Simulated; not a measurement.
Rn3+, configuration [Hg] 6p3 (the NIST ground configuration). Calculated with a radial shooting solver on a logarithmic mesh with Libxc functionals: scalar-relativistic Kohn-Sham, PBE, spin-polarised, spherical densities, finite nucleus; open shells are filled with parallel spins first (spin-orbit coupling, left out, can overturn this in heavy ions); Fermi nuclear charge, rms radius 5.6915 fm.

X-ray form factor f0, the Fourier transform of the density (f0(0) = 83):

| sin(theta)/lambda (1/angstrom) | f0 (electrons) |
|---|---|
| 0.05 | 82.126 |
| 0.1 | 79.712 |
| 0.15 | 76.262 |
| 0.2 | 72.334 |
| 0.25 | 68.349 |
| 0.3 | 64.531 |
| 0.4 | 57.641 |
| 0.5 | 51.695 |
| 0.6 | 46.583 |
| 0.8 | 38.481 |
| 1 | 32.342 |
| 1.25 | 26.276 |
| 1.5 | 21.625 |
| 2 | 16.057 |

Run time: the calculation behind this took 0.37 s of wall time on one thread (processor not recorded).
